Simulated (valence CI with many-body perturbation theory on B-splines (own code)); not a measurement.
# Sg³³⁺: E2, M1 decay

Level of theory: valence CI with perturbative core correlation (CI+MBPT): five valence electrons over a frozen Dirac-Fock core [Xe] 4f14, radial functions for each j: 7 s, 7 p, 8 d, 6 f, 4 g, 1 h, with the one-electron correlation potential Σ1 (screened to all orders), the two-electron term Σ2, the three-electron term Σ3, Breit, model QED; selected single and double excitations, second order for the rest (own B-spline code, finite nucleus).

No measured spectrum was set against this ion. As an estimate, large intervals hold to a few tenths of a per cent, small ones and those within an open d or f shell to about a per cent. The list stops below the first excitations out of the core. Only levels of the ground parity were solved; by the run's estimate the other parity begins above the list, which can be wrong where configurations are misplaced.

Lines 51 to 100 of 120 in falling wavelength, among levels below 920530 cm⁻¹, chosen from the decays that carry over 1 % of a level's rate. Wavelengths and rates use the calculated energies. Electric multipoles are in the length gauge, E1 and E2 with the static RPA response of the core. Weak lines are less certain than strong ones. Lines between different terms over intervals too small for the method are left out, as are lines whose strength nearly cancels. The highest levels of a list are the least certain.

Levels are named by their leading jj configuration (3d3/2^4 stands for four electrons in 3d with j = 3/2), which in mixed levels can hold well under half, so a name can repeat and another be missing. Letters in brackets count levels of one name in rising energy.

```csv
λ vac (nm),Upper,Lower,Type,A (s⁻¹),Branch %
45.39,(5d3/2^2 5d5/2^3) J=3/2 [b],(5d3/2^3 5d5/2^2) J=1/2,M1,1.48e+04,13.3
45.37,(5d3/2 5d5/2^4) J=5/2 [a],(5d3/2^2 5d5/2^3) J=7/2 [a],M1,1.03e+05,16.1
45.35,(5d3/2 5d5/2^4) J=9/2,(5d3/2^2 5d5/2^3) J=7/2 [b],M1,4.12e+04,13.2
45.27,(5d3/2^3 5d5/2^2) J=3/2 [a],(5d3/2^4 5d5/2) J=5/2,M1,2.12e+05,100.0
45.22,(5d3/2^2 5d5/2^3) J=13/2,(5d3/2^3 5d5/2^2) J=11/2,M1,3.28e+04,99.1
44.55,(5d3/2 5d5/2^4) J=9/2,(5d3/2^2 5d5/2^3) J=9/2 [b],M1,1.30e+05,41.5
44.42,(5d3/2 5d5/2^4) J=3/2 [a],(5d3/2^2 5d5/2^3) J=5/2 [b],M1,6.03e+04,11.1
44.31,(5d3/2^2 5d5/2^3) J=7/2 [b],(5d3/2^3 5d5/2^2) J=5/2 [b],M1,4.21e+03,5.1
44.24,(5d3/2^2 5d5/2^3) J=3/2 [a],(5d3/2^3 5d5/2^2) J=3/2 [a],M1,1.94e+05,47.6
44.11,(5d3/2 5d5/2^4) J=3/2 [a],(5d3/2^2 5d5/2^3) J=3/2 [a],M1,2.18e+05,40.2
44.05,(5d3/2 5d5/2^4) J=5/2 [b],(5d3/2^2 5d5/2^3) J=3/2 [b],M1,7.40e+04,21.5
43.94,(5d3/2^2 5d5/2^3) J=5/2 [b],(5d3/2^3 5d5/2^2) J=3/2 [a],M1,3.26e+04,14.2
43.82,(5d3/2^2 5d5/2^3) J=5/2 [c],(5d3/2^3 5d5/2^2) J=5/2 [b],M1,7.68e+03,2.7
43.68,(5d3/2^2 5d5/2^3) J=3/2 [b],(5d3/2^3 5d5/2^2) J=5/2 [b],M1,5.94e+04,53.6
43.56,(5d3/2^2 5d5/2^3) J=9/2 [b],(5d3/2^3 5d5/2^2) J=9/2,M1,1.49e+05,56.6
43.40,(5d3/2 5d5/2^4) J=11/2,(5d3/2^2 5d5/2^3) J=13/2,M1,4.71e+04,13.8
43.25,(5d3/2^2 5d5/2^3) J=5/2 [b],(5d3/2^3 5d5/2^2) J=7/2 [a],M1,7.56e+04,32.9
42.96,(5d3/2 5d5/2^4) J=3/2 [a],(5d3/2^2 5d5/2^3) J=1/2 [a],M1,1.56e+05,28.7
42.83,(5d3/2^2 5d5/2^3) J=7/2 [b],(5d3/2^3 5d5/2^2) J=9/2,M1,4.51e+04,54.8
42.71,(5d3/2^2 5d5/2^3) J=1/2 [b],(5d3/2^3 5d5/2^2) J=1/2,M1,9.65e+04,48.0
42.68,(5d3/2^3 5d5/2^2) J=9/2,(5d3/2^4 5d5/2) J=5/2,E2,2.56e+02,83.7
42.54,(5d3/2 5d5/2^4) J=7/2 [a],(5d3/2^2 5d5/2^3) J=9/2 [a],M1,1.41e+05,32.2
42.39,(5d3/2^2 5d5/2^3) J=7/2 [a],(5d3/2^3 5d5/2^2) J=5/2 [a],M1,6.01e+04,24.6
42.37,(5d3/2^2 5d5/2^3) J=7/2 [c],(5d3/2^3 5d5/2^2) J=7/2 [b],M1,5.66e+04,40.2
41.73,(5d3/2^2 5d5/2^3) J=9/2 [b],(5d3/2^3 5d5/2^2) J=11/2,M1,4.81e+04,18.3
41.40,(5d3/2 5d5/2^4) J=5/2 [a],(5d3/2^2 5d5/2^3) J=5/2 [a],M1,4.80e+05,75.3
41.30,(5d3/2^3 5d5/2^2) J=5/2 [b],(5d3/2^4 5d5/2) J=5/2,M1,2.88e+03,58.1
41.30,(5d3/2^3 5d5/2^2) J=5/2 [b],(5d3/2^4 5d5/2) J=5/2,E2,1.13e+03,22.9
41.27,(5d3/2 5d5/2^4) J=11/2,(5d3/2^2 5d5/2^3) J=9/2 [a],M1,6.16e+04,18.0
41.23,(5d3/2 5d5/2^4) J=7/2 [a],(5d3/2^2 5d5/2^3) J=7/2 [a],M1,1.22e+05,27.8
40.93,(5d3/2^2 5d5/2^3) J=3/2 [c],(5d3/2^3 5d5/2^2) J=3/2 [b],M1,3.63e+04,43.9
40.79,(5d3/2 5d5/2^4) J=11/2,(5d3/2^2 5d5/2^3) J=11/2,M1,1.96e+05,57.2
40.69,(5d3/2^2 5d5/2^3) J=7/2 [c],(5d3/2^3 5d5/2^2) J=5/2 [b],M1,2.54e+04,18.0
40.55,(5d3/2^2 5d5/2^3) J=9/2 [b],(5d3/2^3 5d5/2^2) J=7/2 [a],M1,4.14e+04,15.7
40.08,(5d3/2^2 5d5/2^3) J=5/2 [c],(5d3/2^3 5d5/2^2) J=3/2 [a],M1,4.15e+04,14.8
40.06,(5d3/2 5d5/2^4) J=5/2 [b],(5d3/2^2 5d5/2^3) J=5/2 [b],M1,9.92e+04,28.8
39.97,(5d3/2^2 5d5/2^3) J=3/2 [b],(5d3/2^3 5d5/2^2) J=3/2 [a],M1,2.89e+04,26.1
39.91,(5d3/2^2 5d5/2^3) J=7/2 [b],(5d3/2^3 5d5/2^2) J=7/2 [a],M1,2.92e+03,3.6
39.88,(5d3/2^3 5d5/2^2) J=1/2,(5d3/2^4 5d5/2) J=5/2,E2,7.28e+02,59.3
39.81,(5d3/2 5d5/2^4) J=5/2 [b],(5d3/2^2 5d5/2^3) J=3/2 [a],M1,3.21e+04,9.3
39.70,(5d3/2^3 5d5/2^2) J=7/2 [b],(5d3/2^4 5d5/2) J=5/2,M1,3.74e+03,97.4
39.51,(5d3/2^2 5d5/2^3) J=5/2 [c],(5d3/2^3 5d5/2^2) J=7/2 [a],M1,9.22e+04,32.8
39.43,(5d3/2^2 5d5/2^3) J=7/2 [c],(5d3/2^3 5d5/2^2) J=9/2,M1,5.47e+04,38.9
39.23,(5d3/2 5d5/2^4) J=9/2,(5d3/2^2 5d5/2^3) J=9/2 [a],M1,4.29e+03,1.4
39.18,(5d3/2^2 5d5/2^3) J=9/2 [c],(5d3/2^3 5d5/2^2) J=7/2 [b],M1,5.84e+04,75.9
39.11,(5d3/2^2 5d5/2^3) J=5/2 [d],(5d3/2^3 5d5/2^2) J=3/2 [b],M1,5.77e+04,43.1
38.94,(5d3/2^2 5d5/2^3) J=3/2 [a],(5d3/2^3 5d5/2^2) J=5/2 [a],M1,1.11e+05,27.3
38.79,(5d3/2 5d5/2^4) J=9/2,(5d3/2^2 5d5/2^3) J=11/2,M1,4.15e+04,13.3
38.70,(5d3/2^2 5d5/2^3) J=5/2 [b],(5d3/2^3 5d5/2^2) J=5/2 [a],M1,2.54e+03,1.1
38.11,(5d3/2 5d5/2^4) J=9/2,(5d3/2^2 5d5/2^3) J=7/2 [a],M1,6.13e+04,19.6
```

Cost: the calculation behind this took 5.3 min on one thread of Arm Neoverse V1. The host was shared with other jobs.
